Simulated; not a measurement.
The numbers below are computed, except where a source is named.
These are the eigenvalues of the occupied orbitals of an atom or ion with whole-number occupations (hartree). Level of theory: scalar-relativistic Kohn-Sham, LDA (Slater exchange, Perdew-Wang correlation), spin-polarised, spherical densities, finite nucleus; Fermi nuclear charge, rms radius of each element as measured or else 0.836 A^(1/3) + 0.57 fm (a radial shooting solver on a logarithmic mesh with Libxc functionals).

1s down: -4372.962
1s up: -4372.962
2s up: -822.9452
2s down: -822.9448
2p up: -682.3021
2p down: -682.3017
3s up: -210.1710
3s down: -210.1627
3p up: -171.2138
3p down: -171.2052
3d up: -137.7941
3d down: -137.7872
4s up: -55.48864
4s down: -55.48240
4p up: -42.75598
4p down: -42.75021
4d up: -30.09032
4d down: -30.08399
4f up: -16.73109
4f down: -16.72218
5s up: -14.08515
5s down: -14.05621
5p up: -10.10091
5p down: -10.06432
5d up: -5.93939
5d down: -5.89562
6s up: -3.77568
6s down: -3.73394
6p up: -2.71903
6p down: -2.68683
5f up: -2.13396

Which element is it, and in what charge state? The configuration may be excited. Open shells, if any, are filled with parallel spins first.

Answer. Z = 93, neptunium, charge +5: Np5+ in [Rn] 5f2. The list shows which subshells hold electrons but not how many an open one holds; the 1s level, -4373 hartree, gives Z - s = 93.5 by -(Z - s)^2/2, which with screening and relativity narrows Z to a few neighbours, and the depths of the outer levels then fix element, charge and occupations together.

The calculation behind this took 0.31 s of wall time on one thread (processor not recorded).
